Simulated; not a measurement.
**Two structures, one formula**

The two ends of one reaction step of C₂H₁₁AsSi, singlet (PBE0-D4/def2-TZVP).

A:

Si1  (-1.545, 0.654, -0.181)
C2  (1.829, -1.720, 0.200)
H3  (-1.719, -0.822, -0.105)
H4  (-2.873, 1.256, -0.487)
C5  (-0.307, 1.098, -1.513)
H6  (0.773, -1.777, 0.466)
As7  (-0.847, 1.571, 1.888)
H8  (1.937, -1.804, -0.881)
H9  (2.369, -2.534, 0.683)
H10  (2.239, -0.767, 0.536)
H11  (0.671, 0.665, -1.292)
H12  (-0.193, 2.182, -1.588)
H13  (-0.635, 0.720, -2.484)
H14  (-1.899, 0.791, 2.664)
H15  (0.200, 0.486, 2.095)
(Å)

B:

```csv
atom,x (Å),y (Å),z (Å)
Si1,-0.3586,-0.6377,-1.0948
C2,1.2318,-1.4200,-0.4959
H3,-0.9031,-1.4252,-2.2387
H4,-1.3809,-0.6913,-0.0077
C5,-0.0982,1.1383,-1.6214
H6,-1.7757,1.3052,2.3214
As7,-0.3160,0.9273,2.5123
H8,1.0678,-2.4519,-0.1772
H9,1.6393,-0.8626,0.3512
H10,1.9832,-1.4276,-1.2895
H11,0.6217,1.1986,-2.4415
H12,0.2850,1.7328,-0.7884
H13,-1.0335,1.5900,-1.9600
H14,-0.2872,1.4896,3.9267
H15,-0.6755,-0.4655,3.0035
```

Computed with an electronic-structure code (basis: def2-TZVPP); correlated methods freeze the cores. Filled d shells of the heavier atoms are correlated. The def2 sets are not built for correlating such inner shells, so the correlated values are less sure here. B3LYP uses VWN-RPA correlation.

(1) Which structure is lower at CCSD(T), and by how much? (An estimate is asked for; the value comes from the calculation.)

The T1 diagnostic stays at or below 0.011.

## Answers

(1) The calculation gives: A, by 32.7 kJ/mol (electronic energy, against the other). By their contacts, A is a complex of CH₇AsSi ([CH3][SiH2][AsH2]) + CH₄ and B is a complex of C₂H₈Si (C[SiH2]C) + AsH₃.

All methods give the same order:

| method | E(B) − E(A) (kJ/mol) |
| --- | --- |
| SPW92 | 32.0 |
| PBE-D4 | 38.8 |
| BLYP-D4 | 34.3 |
| r2SCAN-D4 | 36.5 |
| B97M-V | 30.2 |
| PBE0-D4 | 37.6 |
| B3LYP-D4 | 33.9 |
| r2SCAN0-D4 | 36.1 |
| BHLYP-D4 | 33.0 |
| CAM-B3LYP-D4 | 29.7 |
| wB97X-V | 31.4 |
| wB97M-V | 30.0 |
| B2PLYP | 34.4 |
| PBE-QIDH | 36.1 |
| RPA on PBE | 30.3 |
| HF | 31.1 |
| MP2 | 35.2 |
| CCSD | 31.7 |
| CCSD(T) | 32.7 |

Labels in which every atom is bracketed show which atoms are joined, not bond orders.

For scale, one of the runs: CCSD(T)/def2-TZVPP, 306 basis functions, launched by `dft run in.yaml --threads 8 --pin off --events-out ev --progress --plain --max-ram 19148MiB`. Hardware: 8 CPU threads of an Arm Neoverse V2, shared host. Wall time 4.8 min; peak host memory 10 GiB.
